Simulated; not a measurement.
The americium ion Am32+, configuration [Kr] 4d10 4f14 5s2 5p1.

Calculated with a radial shooting solver on a logarithmic mesh with Libxc functionals: Dirac Kohn-Sham, BLYP, spin-unpolarised, spherical densities, finite nucleus; open shells fill j = l - 1/2 first; Fermi nuclear charge, rms radius 5.9048 fm.

Energy parts (Ry):
| part | energy |
|---|---|
| total | -60067.3496 |
| kinetic | 74968.2110 |
| electron-nucleus | -151720.9931 |
| Hartree | 17629.4769 |
| exchange-correlation | -944.0444 |

Orbitals (lengths in bohr, moments of r in powers of bohr; r(90%) holds 90 % of the orbital's charge):
| orbital | occ. | eigenvalue (Ry) | r(90%) |
|---|---|---|---|
| 1s1/2 | 2 | -9265.628 | 0.0242 |
| 2s1/2 | 2 | -1809.231 | 0.0853 |
| 2p1/2 | 2 | -1751.460 | 0.0736 |
| 2p3/2 | 4 | -1420.810 | 0.0877 |
| 3s1/2 | 2 | -512.3533 | 0.207 |
| 3p1/2 | 2 | -485.5765 | 0.199 |
| 3p3/2 | 4 | -408.4936 | 0.225 |
| 3d3/2 | 4 | -365.8341 | 0.201 |
| 3d5/2 | 6 | -350.4363 | 0.208 |
| 4s1/2 | 2 | -181.6888 | 0.431 |
| 4p1/2 | 2 | -169.3698 | 0.432 |
| 4p3/2 | 4 | -148.4991 | 0.481 |
| 4d3/2 | 4 | -128.8131 | 0.484 |
| 4d5/2 | 6 | -124.9482 | 0.497 |
| 4f5/2 | 6 | -99.10792 | 0.488 |
| 4f7/2 | 8 | -98.03922 | 0.495 |
| 5s1/2 | 2 | -86.67175 | 0.807 |
| 5p1/2 | 1 | -81.33155 | 0.826 |
| 5p3/2 | 0 | -74.64698 | 0.896 |

The highest occupied level is 5p1/2 at -1106.6 eV. For comparison, the ionisation energy in NIST's Atomic Spectra Database is 1130 eV (theoretical). In exact Kohn-Sham theory the highest level is minus the ionisation energy; the functional's error, spin-orbit coupling or QED terms that a run lacks, the filling of open shells and the uncertainty of a tabulated value can all part the two.

Beside tabulated values, note that spin-unpolarised runs miss the spin-polarisation part of the exchange energy of open shells.

Cost: the calculation behind this took 0.14 s of wall time on one thread (processor not recorded).
